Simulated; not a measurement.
C2H7NOSi (`CN1C[SiH]1O`). The species carries charge 0 and has multiplicity 1. The geometry is a stationary point of PBE0-D4/def2-TZVP. It is one conformer, not always the lowest.

```xyz
12

C    -0.778    1.432   -0.601
N    -0.305    0.223   -0.006
C     0.899    0.151    0.871
Si    0.454   -1.257   -0.208
O    -0.291   -2.651    0.204
H     0.024    1.993   -1.103
H    -1.226    2.093    0.150
H    -1.546    1.204   -1.345
H     0.702    0.210    1.943
H     1.736    0.793    0.574
H     1.256   -1.592   -1.401
H    -0.927   -2.600    0.921
```

(1) What is the dipole moment at B3LYP/def2-TZVPP? (Best estimate.)

(2) And with PBE, r2SCAN, ωB97M-V? (Estimate.)

(3) Give the Mulliken charges with B3LYP, PBE, ωB97M-V in def2-TZVPP. (An estimate is asked.)

## Answers

(1) Computed: 0.89 D, with components (-0.53, 0.61, 0.38) D in this frame, pointing from negative to positive charge.

(2) The calculation gave: PBE 0.97 D, r2SCAN 0.95 D, ωB97M-V 0.87 D.

(3) Computed: 
```
atom  B3LYP    PBE  ωB97M-V
  C1  -0.15  -0.16    -0.22
  N2  -0.31  -0.24    -0.31
  C3  -0.22  -0.19    -0.29
 Si4   0.55   0.44     0.52
  O5  -0.39  -0.35    -0.38
  H6   0.07   0.07     0.10
  H7   0.09   0.08     0.11
  H8   0.09   0.09     0.11
  H9   0.09   0.08     0.11
 H10   0.07   0.06     0.10
 H11  -0.08  -0.08    -0.04
 H12   0.19   0.19     0.18
```

B3LYP here is the variant with VWN-RPA as its local correlation; programs differ in this.

Wall times of runs on this molecule (12 atoms): PBE0-D4/def2-TZVPP single point, 1.6 s; B97M-V/def2-TZVPP single point, 3.3 s; wB97M-V/def2-TZVPP single point, 4.9 s; PBE0-D4/def2-TZVP relaxation, 19 s; PBE0-D4/def2-TZVP vibrational analysis, 85 s. They ran on 4 threads of Intel Xeon 6985P-C. The hosts were shared, so the times are rough. The program was a development build.
